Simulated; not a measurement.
CH₅FOSSi, SMILES `O[SiH](S)CF`. Charge 0, multiplicity 1.

```
atom   x (Å)   y (Å)   z (Å)
  O1  -0.580   1.869   0.232
 Si2   0.072   0.429   0.670
  S3  -1.357  -0.923   1.492
  C4   0.880  -0.449  -0.796
  F5  -0.095  -0.986  -1.638
  H6  -1.476   1.865  -0.109
  H7   1.101   0.738   1.688
  H8  -1.557  -1.520   0.303
  H9   1.487   0.246  -1.386
 H10   1.525  -1.267  -0.458
```

Problem. List the harmonic frequencies (cm⁻¹, unscaled) at PBE0-D4/def2-TZVP. (An estimate is asked.)

Solution. Computed: 68, 124, 155, 210, 223, 277, 396, 502, 622, 690, 761, 795, 856, 893, 929, 1053, 1244, 1312, 1457, 2255, 2698, 3044, 3101, 3921.

Problem. Is this a minimum?

Solution. Yes, all 24 modes are real.

Problem. Give the ideal-gas thermochemistry at 298.15 K and 1 bar (rigid rotor, harmonic oscillator; point group C1, symmetry number 1).

Solution. Zero-point energy 165.0 kJ/mol; H(298) − E = 187.6 kJ/mol; entropy 361.6 J/(mol·K), of which translation 167.7, rotation 115.2, vibration 78.7; G(298) − E = 79.8 kJ/mol. Modes under 100 cm⁻¹ are hindered rotations or soft bends, so the harmonic entropy is rough.

Problem. And at 400, 500, 600, 800 and 1000 K?

Solution. 
```csv
T (K),H − E (kJ/mol),S (J/mol/K),G − E (kJ/mol)
400,200.3,398.0,41.1
500,214.4,429.4,-0.3
600,229.8,457.5,-44.7
800,263.4,505.7,-141.2
1000,299.9,546.3,-246.5
```

Wall times of runs on this molecule (10 atoms): PBE0-D4/def2-TZVP relaxation, 28 s; PBE0-D4/def2-TZVP vibrational analysis, 2 min. They ran on 4 threads of Arm Neoverse V2. The hosts were shared, and the program was a development build.
